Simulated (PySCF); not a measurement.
Method: PySCF with PBE-D3(BJ)/def2-TZVP // PBE0-D3(BJ)/def2-TZVP. Gas-phase values, no solvent. 

Reference species (SMILES): `C=[CH][GeH]` (neutral, multiplicity 3).

```json
{
 "dipole_moment": "0.47 D"
}
```

Changed species: `[BH2][GeH]` (X = boryl, multiplicity 3; the reference has X = vinyl, multiplicity 3).

### Question
Predict the effect on the dipole moment.

### Answer
the dipole moment rises by 0.31 D, to 0.78 D.
